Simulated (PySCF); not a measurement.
# How methods differ on the ionisation energy of U⁷⁷⁺

U⁷⁷⁺ [Ne] 3s2 3p3 (4S) → U⁷⁸⁺ [Ne] 3s2 3p2 (3P), as a difference of total energies. All numbers are calculated (PySCF 2.14, scalar relativity by spin-free X2C-1e, in an even-tempered Gaussian basis (16 s from 27 bohr⁻², ratio 2.5; 13 p from 36 bohr⁻², ratio 2.5; 4 d from 130 bohr⁻², ratio 2.7; 4 f from 200 bohr⁻², ratio 2.7)). Correlated levels: outer shells: 1s2 frozen; virtual orbitals above 40 to 60 times the deepest correlated orbital energy dropped. The calculations carry no spin-orbit coupling.

| method | ionisation energy (eV) |
| --- | --- |
| UHF | 10542.8 |
| LDA | 10541.0 |
| PBE | 10542.9 |
| PBE0 | 10543.3 |
| r2SCAN | 10545.2 |
| r2SCANh | 10545.1 |
| M06 | 10543.8 |
| MP2 (outer shells) | 10543.7 |
| SCS-MP2 (outer shells) | 10543.3 |

Spin-orbit coupling is strong in these open shells (close to jj coupling). The scalar numbers leave it out and a first-order estimate fails, so it can dominate the gap to the real levels.

The ground level that NIST lists for one species does not belong to the high-spin term computed here, so part of any gap is the choice of state.

Breit and QED terms and the two-electron picture change are absent.

For comparison: 10200 ± 120 eV (theoretical estimate listed by NIST; NIST Atomic Spectra Database, ionization energies).
